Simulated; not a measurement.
Values are calculated unless marked as measured or tabulated.
La2+, configuration [Xe] 5d1.

Level of theory: scalar-relativistic Kohn-Sham, PBEsol, spin-polarised, spherical densities, finite nucleus; open shells are filled with parallel spins first (spin-orbit coupling, left out, can overturn this in heavy ions); Fermi nuclear charge, rms radius 4.855 fm (a radial shooting solver on a logarithmic mesh with Libxc functionals).

Energy parts (hartree):
total: -8489.0189
kinetic: 8978.0020
electron-nucleus: -20520.9784
Hartree: 3253.4557
exchange-correlation: -199.4982

Orbitals (lengths in bohr, moments of r in powers of bohr; <r^-3> diverges for s and p1/2; r(90%) holds 90 % of the orbital's charge):
| orbital | occ. | eigenvalue (hartree) | <r^-3> | <r^4> | r(90%) |
|---|---|---|---|---|---|
| 1s down | 1 | -1423.785 | - | 1.920e-06 | 0.0452 |
| 1s up | 1 | -1423.785 | - | 1.920e-06 | 0.0452 |
| 2s up | 1 | -227.0640 | - | 0.0003190 | 0.166 |
| 2s down | 1 | -227.0628 | - | 0.0003190 | 0.166 |
| 2p up | 3 | -203.6011 | 7482 | 0.0002327 | 0.153 |
| 2p down | 3 | -203.6002 | 7483 | 0.0002327 | 0.153 |
| 3s up | 1 | -48.92721 | - | 0.01310 | 0.419 |
| 3s down | 1 | -48.92661 | - | 0.01310 | 0.419 |
| 3p up | 3 | -41.43383 | 1484 | 0.01369 | 0.424 |
| 3p down | 3 | -41.43317 | 1484 | 0.01369 | 0.424 |
| 3d up | 5 | -30.65613 | 203.8 | 0.01147 | 0.407 |
| 3d down | 5 | -30.65513 | 203.8 | 0.01147 | 0.407 |
| 4s up | 1 | -10.24724 | - | 0.3394 | 0.940 |
| 4s down | 1 | -10.24543 | - | 0.3394 | 0.940 |
| 4p up | 3 | -7.80935 | 317.5 | 0.4466 | 1.01 |
| 4p down | 3 | -7.80771 | 317.4 | 0.4465 | 1.01 |
| 4d up | 5 | -4.28119 | 35.60 | 0.7619 | 1.15 |
| 4d down | 5 | -4.27950 | 35.60 | 0.7604 | 1.15 |
| 5s up | 1 | -1.90048 | - | 10.78 | 2.23 |
| 5s down | 1 | -1.88704 | - | 10.59 | 2.22 |
| 5p up | 3 | -1.29207 | 46.87 | 19.81 | 2.60 |
| 5p down | 3 | -1.27320 | 47.72 | 19.38 | 2.59 |
| 4f up | 0 | -0.62799 | 3.686 | 8.276 | 2.01 |
| 4f down | 0 | -0.62126 | 3.737 | 7.655 | 1.97 |
| 5d up | 1 | -0.55092 | 2.969 | 95.61 | 3.87 |
| 5d down | 0 | -0.52370 | 3.029 | 94.99 | 3.87 |
| 6s up | 0 | -0.50165 | - | 343.7 | 5.31 |
| 6s down | 0 | -0.47545 | - | 341.8 | 5.30 |

The highest occupied level is 5d up at -14.991 eV. The configuration is held as typed, so some empty levels lie below it. The electron density at the nucleus is 3.643e+05 e/bohr^3 (large components only). For comparison, the ionisation energy in NIST's Atomic Spectra Database is 19.177 eV (measured). In exact Kohn-Sham theory the highest level is minus the ionisation energy, but local and semilocal functionals leave it too shallow, through self-interaction and a potential that decays too fast; potentials with the right tail come closer.

The calculation behind this needed 0.22 s on one thread (processor not recorded).
